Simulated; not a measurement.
Reactions of C2H7AlSe (`[CH3][AlH][Se]C`).

Gas-phase electronic energies from the program, PBE0-D4/def2-TZVP geometries. CBS: MP2 limit from def2 TZ/QZ plus the TZ coupled-cluster correction, frozen cores. This one scheme is used for every species. Double bonds are as drawn, so ΔE can hold a change between cis and trans. DFT in def2-TZVPP. Elements past krypton have def2 core potentials. For As, Ga, Ge, I, Se, Sn outer-core shells are correlated without core-valence functions, which leaves a few kJ/mol of doubt a bond. Scalar relativity is left out up to krypton. Each species was taken in one conformer, which may not be the lowest. Close contacts that the SMILES don't draw, and that count in the energies: H···Al 1.94 Å in `B[Se][AlH][CH3]`.

```csv
reaction,PBE0-D4 (eV),r2SCAN-D4 (eV),CCSD(T)/CBS(def2) (eV)
`[CH3][AlH][Se]C` + H₂ → `C[SeH]` + `[CH3][AlH2]`,1.12,1.17,1.14
`[CH3][AlH][Se]C` + `[F][GaH][F]` → `C[Se][Ga]([F])[F]` + `[CH3][AlH2]`,0.33,0.34,0.33
`[CH3][AlH][Se]C` → `C[CH2][AlH][SeH]`,0.01,0.03,0.02
`[CH3][AlH][Se]C` + `CC(=O)C1CC1` → `[CH3][AlH][CH]1CC1` + `C[Se]C(C)=O`,1.32,1.27,1.33
`[CH3][AlH][Se]C` + `[SiH3]/C=C/I` → `[CH3][AlH]/[CH]=C/I` + `C[Se][SiH3]`,0.48,0.47,0.50
`[CH3][AlH][Se]C` + arsine → `C[Se][AsH2]` + `[CH3][AlH2]`,0.94,0.98,0.98
`[CH3][AlH][Se]C` + `[SiH3][SiH2][O][SnH3]` → `C[Se][SnH3]` + `[CH3][AlH][O][SiH2][SiH3]`,-0.86,-0.86,-0.85
`[CH3][AlH][Se]C` + `O[SiH2][GeH2][OH]` → `C[Se][AlH][OH]` + `C[SiH2][GeH2][OH]`,-0.60,-0.62,-0.60
`[CH3][AlH][Se]C` + `OB(O)S` → `C[Se]B(O)O` + `[CH3][AlH][SH]`,-0.01,-0.03,-0.03
`[CH3][AlH][Se]C` + `[BH2][GaH2]` → `B[Se][AlH][CH3]` + `[CH3][GaH2]`,-1.57,-1.61,-1.59
```

Largest T1 diagnostic: 0.015, for `[F][GaH][F]`.

Wall times of runs on species here (2 to 14 atoms): PBE0-D4/def2-TZVPP single point (27 runs), 0.05 to 11 s each on 2 to 4 threads; CCSD(T)/def2-TZVPP single point (27 runs), 0.1 s to 18 min each on 2 to 4 threads, plus one NVIDIA H100 GPU for one of the runs. They ran on various AMD EPYC, Arm Neoverse and Intel Xeon processors (where recorded). Some hosts and some GPUs were shared, so the times are rough. The program was a development build.
